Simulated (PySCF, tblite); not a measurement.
Isomers of C6H7F. All values are computed: GFN2-xTB (tblite) harmonic vibrations without scaling, gas phase. The method is semi-empirical: single wavenumbers can be off by several per cent or more. One conformer each.

Electronic energies: PBE0/pcSseg-1 single points on the GFN2-xTB geometries (PySCF, gas phase).

| SMILES | electronic energy, lowest = 0 (kJ/mol) |
| --- | --- |
| CC1(F)C=CC=C1 | 0.0 |
| C#C/C(F)=C\CC | 135.0 |
| C=CC1=C(CF)C1 | 176.6 |
| CC#C/C=C/CF | 112.0 |
| C=CCC1=C(F)C1 | 224.4 |

How do GFN2-xTB zero-point energies change the relative energies?

```csv
SMILES,ZPE (kJ/mol),of it from modes above 1550 cm⁻¹,electronic (kJ/mol),"with ZPE, lowest = 0 (kJ/mol)",lowest mode (cm⁻¹),rings
CC1(F)C=CC=C1,289.2,149.2,0.0,0.0,138,1
CC#C/C=C/CF,281.3,149.5,112.0,104.1,29,0
C#C/C(F)=C\CC,283.4,152.6,135.0,129.1,40,0
C=CC1=C(CF)C1,282.8,147.5,176.6,170.1,64,1
C=CCC1=C(F)C1,284.7,149.4,224.4,219.9,13,1
```

The zero-point energies span 7.9 kJ/mol, from `CC#C/C=C/CF` to `CC1(F)C=CC=C1`. The order is unchanged.

And how do the electronic energies of GFN2-xTB itself compare?

`CC1(F)C=CC=C1` 0.0; `CC#C/C=C/CF` 108.6; `C#C/C(F)=C\CC` 126.7; `C=CC1=C(CF)C1` 187.2; `C=CCC1=C(F)C1` 224.7 kJ/mol, lowest = 0. Against the energies above, taken from the same isomer `CC1(F)C=CC=C1`, the largest difference is 10.6 kJ/mol.

What do entropy and thermal enthalpy add at 298.15 K and 1 bar (rigid rotor, harmonic oscillator, one conformer each)?

```
       SMILES  point group  symmetry number  S (J/(mol K))  H − H(0) (kJ/mol)  ZPE + H − H(0) − TS (kJ/mol)
CC1(F)C=CC=C1           Cs                1          330.7              19.60                         210.3
C#C/C(F)=C\CC           C1                1          372.2              24.00                         196.4
C=CC1=C(CF)C1           Cs                1          366.1              22.89                         196.5
```

Not tabulated: `CC#C/C=C/CF` (point group not settled); `C=CCC1=C(F)C1` (lowest mode only 13 cm⁻¹).

Wall time of the runs with 14 atoms in the input: PBE0/pcSseg-1 NMR shielding in PySCF (5 runs), 19 to 41 s each. They ran on one thread of Arm Neoverse N1 or Arm Neoverse V1. Each time covers all that its run computed. The hosts were shared, so the times are rough.
